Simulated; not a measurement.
Reaction (substitution at a C–C bond): `C#COCC` + `O=CN[SiH3]` → `CN([SiH3])C=O` + `C#COC`

Calculated with an electronic-structure code (gas phase, PBE0-D4/def2-TZVP geometries, no zero-point term in ΔE). CCSD(T)/CBS is the MP2 limit (def2-TZVPP, def2-QZVPP) plus CCSD(T) − MP2 in def2-TZVPP, frozen cores. This one scheme is used for every species. DFT in def2-TZVPP. B3LYP here is the variant with VWN-RPA as its local correlation; programs differ in this. Each species was taken in one conformer, which may not be the lowest.

| level | ΔE (kJ/mol) | difference from CCSD(T)/CBS |
| --- | --- | --- |
| B97M-V | 47.8 | 2.0 |
| PBE0-D4 | 43.5 | -2.3 |
| B3LYP-D4 | 41.8 | -4.0 |
| PBE-QIDH | 45.5 | -0.3 |
| PBE | 43.5 | -2.3 |
| BLYP | 44.1 | -1.7 |
| r2SCAN | 46.1 | 0.3 |
| BHLYP | 47.4 | 1.6 |
| CAM-B3LYP | 46.0 | 0.2 |
| CCSD/CBS(def2) | 47.5 | 1.7 |
| CCSD(T)/CBS | 45.8 | 0 |

Largest T1 diagnostic among the species: 0.015.

At CCSD(T), def2-SVP lies −4.4 kJ/mol from the extrapolated value and def2-TZVPP −1.9 kJ/mol. The D4 term adds −3.6 kJ/mol with B3LYP and −2.0 kJ/mol with PBE0; it sums over pairs of atoms, weighted by their polarisabilities, and B3LYP, whose exchange is more repulsive, gets the larger term.

CCSD(T)/CBS has its own doubt, a few kJ/mol and more with outer-core shells, so smaller differences from it don't rank the levels.

Wall-clock times of runs on species here (8 to 12 atoms): PBE0-D4/def2-TZVPP single point (4 runs), 2.1 to 3.8 s each; B97M-V/def2-TZVPP single point (4 runs), 7.5 to 11 s each; PBE0-D4/def2-TZVP relaxation (4 runs), 20 to 30 s each; CCSD(T)/def2-TZVPP single point (4 runs), 76 s to 2.3 min each. They ran on 2 to 4 threads of Arm Neoverse V2 (where recorded). Some hosts were shared, and the program was a development build.
